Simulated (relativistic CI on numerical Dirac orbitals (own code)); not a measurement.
**One change at a time: No5+**

Base calculation: Dirac-Coulomb-Breit CI, KLI orbitals optimised for each configuration, QED by a radiative potential, valence Slater integrals scaled by 0.85, P86 correlation energy added to each configuration.

Configuration list (outside the closed core [Xe] 4f14 5d10): 5f11.6s2.6p6, 5f13.6s2.6p4, 5f12.6s2.6p5, 5f10.6s2.6p6.6d, 5f10.6s2.6p6.7s, 5f10.6s2.6p6.7p, 5f10.6s2.6p6.8s, 5f10.6s2.6p6.8p, 5f13.6p6, 5f13.6s.6p5, 5f12.6s.6p6. Levels of other configurations are missing.

The lowest level and the first level of each name with at least 55 % of one term (blank where a level has no safe partner in the second run):

```
                Level  Base (cm⁻¹)  Shift (cm⁻¹)
5f11.6s2.6p6 4I°_15/2          0.0           0.0
5f11.6s2.6p6 4I°_13/2      16924.1          -0.2
 5f11.6s2.6p6 4F°_7/2      28622.1          +1.6
5f11.6s2.6p6 2K°_15/2      33000.8          +0.4
 5f11.6s2.6p6 4G°_9/2      34558.2          +1.9
 5f11.6s2.6p6 2P°_1/2      38251.3         +17.1
 5f11.6s2.6p6 4D°_7/2      44683.9          +1.1
5f11.6s2.6p6 2L°_17/2      46583.7          -3.5
5f11.6s2.6p6 2L°_15/2      63291.6          -2.5
 5f11.6s2.6p6 4D°_1/2      64536.7          +5.1
 5f11.6s2.6p6 2F°_5/2      80865.7          +2.7
5f12.6s2.6p5 4I°_15/2     104807.6       +1319.7
5f12.6s2.6p5 4H°_13/2     105491.8       +1317.3
5f12.6s2.6p5 4G°_11/2     108234.6       +1310.8
5f12.6s2.6p5 4I°_13/2     127194.2       +1317.8
```

At this charge configurations can still be misplaced by up to about 7 % of their energy. Levels and lines within the n = 5 or 6 shells can be off by up to 10 % or somewhat more, and those that change n by about 2 %, since core polarisation is missing. Levels that differ in their count of f electrons can be misplaced by several ten thousand cm⁻¹, since the correlation energy of f electrons is missing or only estimated; rates across such gaps can be off by orders of magnitude.

(1) One thing was changed in a second run, which moved the levels as shown. Which?
A. configuration mixing switched off
B. no correlation estimate
C. non-relativistic limit
D. QED terms removed
E. only the first configuration
F. Breit term removed
G. Slater integrals left unscaled

Answers

(1) B. No correlation estimate. A correlation estimate moves all levels of a configuration together before mixing; mixed levels move by a weighted share.

LS names give the leading component of a level, which can be under half, so a name can repeat, a term be missing and a line seem to break the LS rules.

Cost: two timed runs behind this took 3 s of wall time each, on one thread (processor not recorded).
